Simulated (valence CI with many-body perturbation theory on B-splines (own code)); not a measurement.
# Fl¹⁰⁰⁺: electric-dipole lines

Calculated by relativistic CI+MBPT: four valence electrons over a frozen Dirac-Fock core [Ne], radial functions for each j: 11 s, 11 p, 10 d, 8 f, 5 g, 2 h, with the one-electron correlation potential Σ1, the two-electron term Σ2, the three-electron term Σ3, Breit, model QED; selected CI, second order for the rest, scaled by the run's own slope (own B-spline code, finite nucleus).

The last digits are not significant, and no measured levels were compared; by estimate large intervals hold to a few tenths of a per cent, small ones and those within an open d or f shell to about a per cent. Among the levels kept, up to 1000 cm⁻¹ of a level comes from second order outside the variational space, and about a tenth of that is noise between levels of different J, which matters for small intervals. The start configuration was taken from a lighter ion of the sequence.

Lines 101 to 150 of 543 in falling wavelength, among levels below 11521 eV, chosen from the strongest by gf and those to the six lowest levels. Wavelengths and rates use the calculated energies. Electric multipoles are in the length gauge, E1 and E2 with the static RPA response of the core. Weak lines are less certain than strong ones. Lines between different terms over intervals too small for the method are left out, as are lines whose strength nearly cancels. Where a level lies close to another of its J and parity, the split of strength between their lines is uncertain. The highest levels of a list are the least certain.

Levels are named by their leading jj configuration (3d3/2^4 stands for four electrons in 3d with j = 3/2), which in mixed levels can hold well under half, so a name can repeat and another be missing. Letters in brackets count levels of one name in rising energy.

```
λ vac (Å)                           Upper                           Lower   A (s⁻¹)  log gf  Branch %
    12.25  (3s 3p1/2 3d3/2 3d5/2) J=3 [a]  (3s 3p1/2 3p3/2 3d3/2) J=2 [a]  3.04e+12   -0.32      62.9
    12.25  (3s 3p1/2 3p3/2 3d5/2) J=1 [c]      (3s 3p1/2 3p3/2^2) J=1 [a]  2.45e+12   -0.78      11.9
    12.25       (3p1/2^2 3p3/2 3d5/2) J=3           (3p1/2^2 3p3/2^2) J=2  4.32e+12   -0.17      16.6
    12.25      (3s 3p3/2^2 3d5/2) J=2 [c]                (3s 3p3/2^3) J=1  6.45e+12   -0.14       1.9
    12.25  (3s 3p1/2 3d3/2 3d5/2) J=4 [a]  (3s 3p1/2 3p3/2 3d3/2) J=3 [a]  2.11e+12   -0.37      14.2
    12.24      (3s 3p1/2 3d5/2^2) J=2 [a]  (3s 3p1/2 3p3/2 3d5/2) J=3 [a]  1.00e+12   -0.95      12.3
    12.23          (3s^2 3d3/2 3d5/2) J=1          (3s^2 3p3/2 3d3/2) J=0  1.96e+12   -0.88       0.6
    12.23  (3s 3p1/2 3p3/2 3d5/2) J=3 [a]      (3s 3p1/2 3p3/2^2) J=2 [a]  5.07e+12   -0.10      80.2
    12.23          (3s^2 3d3/2 3d5/2) J=1          (3s^2 3p3/2 3d3/2) J=1  1.79e+12   -0.92       0.5
    12.22       (3p1/2^2 3d3/2 3d5/2) J=4          (3s 3p1/2 3d3/2^2) J=3  1.42e+12   -0.54      34.6
    12.21  (3s 3p1/2 3d3/2 3d5/2) J=2 [c]  (3s 3p1/2 3p3/2 3d3/2) J=1 [b]  9.41e+11   -0.98       0.5
    12.21  (3s 3p1/2 3p3/2 3d5/2) J=2 [c]      (3s 3p1/2 3p3/2^2) J=2 [b]  1.18e+12   -0.88       3.3
    12.20  (3s 3p1/2 3p3/2 3d5/2) J=1 [b]          (3s 3p1/2 3p3/2^2) J=0  2.19e+12   -0.83       4.0
    12.18  (3s 3p1/2 3p3/2 3d5/2) J=3 [d]      (3s 3p1/2 3p3/2^2) J=2 [b]  4.11e+12   -0.19       2.9
    12.18  (3s 3p1/2 3d3/2 3d5/2) J=1 [a]  (3s 3p1/2 3p3/2 3d3/2) J=1 [a]  1.74e+12   -0.93      37.4
    12.17  (3s 3p1/2 3d3/2 3d5/2) J=2 [a]  (3s 3p1/2 3p3/2 3d3/2) J=2 [a]  1.46e+12   -0.79      13.0
    12.17          (3s^2 3p3/2 3d5/2) J=3              (3s^2 3p3/2^2) J=2  6.52e+12    0.01      95.4
    12.16  (3s 3p1/2 3d3/2 3d5/2) J=4 [b]      (3s 3p1/2 3p3/2 3d3/2) J=4  5.35e+11   -0.97       3.5
    12.15      (3s 3p1/2 3d5/2^2) J=1 [b]  (3s 3p1/2 3p3/2 3d5/2) J=1 [c]  2.20e+12   -0.84      20.6
    12.14  (3s 3p1/2 3d3/2 3d5/2) J=1 [a]      (3s 3p1/2 3p3/2 3d3/2) J=0  2.01e+12   -0.88      43.1
    12.14           (3p1/2^2 3d5/2^2) J=2       (3p1/2^2 3p3/2 3d5/2) J=2  3.14e+12   -0.46      40.0
    12.13              (3s^2 3d5/2^2) J=0          (3s^2 3p3/2 3d5/2) J=1  8.75e+12   -0.71      95.9
    12.12  (3s 3p1/2 3d3/2 3d5/2) J=4 [c]  (3s 3p1/2 3p3/2 3d3/2) J=3 [c]  2.53e+12   -0.30       0.8
    12.11      (3s 3p1/2 3d5/2^2) J=1 [b]  (3s 3p1/2 3p3/2 3d5/2) J=2 [c]  1.59e+12   -0.98      15.0
    12.11          (3s^2 3d3/2 3d5/2) J=4          (3s^2 3p3/2 3d3/2) J=3  3.62e+12   -0.14       1.2
    12.11  (3s 3p1/2 3p3/2 3d5/2) J=4 [c]          (3s 3p1/2 3p3/2^2) J=3  3.21e+12   -0.20       4.7
    12.11      (3s 3p1/2 3d5/2^2) J=3 [a]  (3s 3p1/2 3p3/2 3d5/2) J=3 [b]  3.86e+12   -0.23      50.0
    12.09      (3s 3p1/2 3d5/2^2) J=2 [b]  (3s 3p1/2 3p3/2 3d5/2) J=2 [b]  2.36e+12   -0.59      23.9
    12.06              (3s^2 3d5/2^2) J=2          (3s^2 3p3/2 3d5/2) J=2  5.08e+12   -0.26      62.4
    12.05              (3s^2 3d5/2^2) J=4          (3s^2 3p3/2 3d5/2) J=4  2.05e+12   -0.40      27.2
    12.05      (3s 3p1/2 3d5/2^2) J=2 [a]  (3s 3p1/2 3p3/2 3d5/2) J=2 [a]  4.60e+12   -0.30      56.6
    12.04      (3s 3p3/2^2 3d5/2) J=3 [c]                (3s 3p3/2^3) J=2  4.91e+12   -0.13       1.6
    12.03          (3s 3p1/2 3d5/2^2) J=5      (3s 3p1/2 3p3/2 3d5/2) J=5  1.88e+12   -0.35      28.0
    12.03       (3p1/2^2 3d3/2 3d5/2) J=3      (3s 3p1/2 3d3/2^2) J=2 [a]  1.01e+12   -0.81      25.6
    12.01           (3p1/2^2 3d5/2^2) J=4       (3p1/2^2 3p3/2 3d5/2) J=4  1.09e+12   -0.67      15.5
    11.97      (3s 3p1/2 3d5/2^2) J=1 [a]  (3s 3p1/2 3p3/2 3d5/2) J=1 [a]  1.94e+12   -0.90      19.2
    11.96  (3s 3p1/2 3d3/2 3d5/2) J=4 [c]  (3s 3p1/2 3p3/2 3d3/2) J=3 [b]  8.56e+11   -0.78       0.3
    11.95          (3s 3p1/2^2 3d5/2) J=2          (3s 3p1/2^2 3p3/2) J=2  4.70e+11   -1.30      12.2
    11.94      (3s 3p1/2 3d5/2^2) J=4 [a]  (3s 3p1/2 3p3/2 3d5/2) J=4 [a]  1.99e+12   -0.42      25.4
    8.496          (3s 3p1/2^2 4p3/2) J=1             (3s 3p1/2^2 4s) J=0  2.59e+13   -0.08      14.1
    8.448          (3s^2 3p1/2 4d3/2) J=1          (3s^2 3p1/2 4p1/2) J=0  2.45e+13   -0.11       3.8
    8.391          (3s 3p1/2^2 4p3/2) J=2             (3s 3p1/2^2 4s) J=1  3.82e+13    0.30      25.0
    8.377          (3s^2 3p1/2 4p3/2) J=1             (3s^2 3p1/2 4s) J=1  1.40e+13   -0.35      11.7
    8.372          (3s^2 3p1/2 4p3/2) J=2             (3s^2 3p1/2 4s) J=1  4.02e+13    0.33      33.5
    8.357          (3s^2 3p1/2 4p3/2) J=1             (3s^2 3p1/2 4s) J=0  2.75e+13   -0.06      22.9
    8.318          (3s 3p1/2^2 4p3/2) J=1             (3s 3p1/2^2 4s) J=1  1.41e+13   -0.36       7.7
    8.309          (3s 3p1/2^2 4d3/2) J=2          (3s 3p1/2^2 4p1/2) J=1  3.25e+13    0.23       7.7
    8.281          (3s 3p1/2^2 4d3/2) J=1          (3s 3p1/2^2 4p1/2) J=1  1.34e+13   -0.38       7.5
    8.280          (3s 3p1/2^2 4d3/2) J=1          (3s 3p1/2^2 4p1/2) J=0  2.62e+13   -0.09      14.5
    8.265          (3s^2 3p1/2 4d3/2) J=2          (3s^2 3p1/2 4p1/2) J=1  3.86e+13    0.30      20.7
```

Task: How does gf follow from A for the line at 12.16 Å?

Result: gf = 1.4992 × (2J+1)_upper × A / σ², with σ = 8224293 cm⁻¹ and 2J+1 = 9: gf = 0.107.

The calculation behind this took 1.9 min (wall time) on one thread of Arm Neoverse V2. The host was shared with other jobs.
